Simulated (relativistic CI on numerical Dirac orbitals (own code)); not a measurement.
## Level scheme of Po²⁹⁺

These numbers are calculated, not measured: Dirac-Coulomb-Breit CI, separate exchange-only KLI orbitals for each configuration, a model potential for QED, unscaled Slater integrals (own radial code, finite nucleus).

CI space (outside the closed core [Ar] 3d10 4d10): 4s2 4p6 4f9, 4s2 4p6 4f8 5s, 4s2 4p6 4f7 5s2, 4s2 4p5 4f10, 4s 4p6 4f10, 4s2 4p6 4f8 6s, 4p6 4f11. Levels of other configurations are missing.

The lowest level is 4s2 4p6 4f9 6H°_15/2, with 62 % of that term; Hund's rules for 4s2 4p6 4f9 give 6H° with J = 15/2, in agreement.

```
No.  Configuration  Term     J  E (cm⁻¹)   %  Landé g
  1    4s2 4p6 4f9   6H°  15/2       0.0  62    1.264
  2    4s2 4p6 4f9   4F°   9/2   26957.7  42    1.270
  3    4s2 4p6 4f9   4G°  11/2   30035.2  35    1.288
  4    4s2 4p6 4f9   6H°  13/2   38679.4  79    1.241
  5    4s2 4p6 4f9   4D°   3/2   50138.8  31    1.187
  6    4s2 4p6 4f9   6F°  11/2   54410.2  40    1.297
  7    4s2 4p6 4f9   6H°   9/2   60405.1  40    1.168
  8    4s2 4p6 4f9   6F°   7/2   61458.3  53    1.286
  9    4s2 4p6 4f9   2K°  15/2   61938.1  25    1.093
 10    4s2 4p6 4f9   6H°   7/2   65185.8  39    0.976
 11    4s2 4p6 4f9   4G°   5/2   67175.9  20    0.891
 12    4s2 4p6 4f9   6F°   5/2   75856.8  45    1.112
 13    4s2 4p6 4f9   6F°   1/2   76368.3  45   -0.129
 14    4s2 4p6 4f9   4K°  17/2   80264.9  47    1.104
 15    4s2 4p6 4f9   4M°  21/2   82249.3  72    1.109
 16    4s2 4p6 4f9   4L°  19/2   85150.8  53    1.103
 17    4s2 4p6 4f9   4P°   5/2   93950.6  34    1.269
 18    4s2 4p6 4f9   4I°  13/2   94368.4  27    1.067
 19    4s2 4p6 4f9   6H°  11/2   97230.3  45    1.192
 20    4s2 4p6 4f9   6H°   9/2   98160.4  30    1.142
 21    4s2 4p6 4f9   4I°  11/2  101191.4  27    1.052
 22    4s2 4p6 4f9   6F°   3/2  102044.4  34    1.427
 23    4s2 4p6 4f9   4D°   7/2  103736.3  34    1.314
 24    4s2 4p6 4f9   4F°   9/2  108101.2  37    1.151
 25    4s2 4p6 4f9   4K°  15/2  109946.1  26    1.035
 26    4s2 4p6 4f9   4I°   9/2  113797.2  29    0.941
 27    4s2 4p6 4f9   4G°   7/2  118335.7  36    1.013
 28    4s2 4p6 4f9   4F°   3/2  118511.0  46    0.780
 29    4s2 4p6 4f9   4I°  15/2  119539.7  33    1.051
 30    4s2 4p6 4f9   4F°   5/2  121500.6  34    0.924
```

Energies count from the lowest computed level; ° marks odd parity.

The mean weight of the leading LS term, summed over parents, in these 30 levels is 40 %, and that of the leading jj configuration (from the same eigenvectors) 69 %, so the LS labels are nominal.

At this charge energies of transitions that change n are usually good to better than 1 %, and those within a shell (Δn = 0) to a few per cent. Terms inside the open d or f shell come out too wide with unscaled integrals, by 10 to 20 % near the neutral atom and by less at high charge.

LS names give the leading component of a level, which can be under half, so a name can repeat, a term be missing and a line seem to break the LS rules.

The calculation behind this took 1.6 s on one thread (processor not recorded).
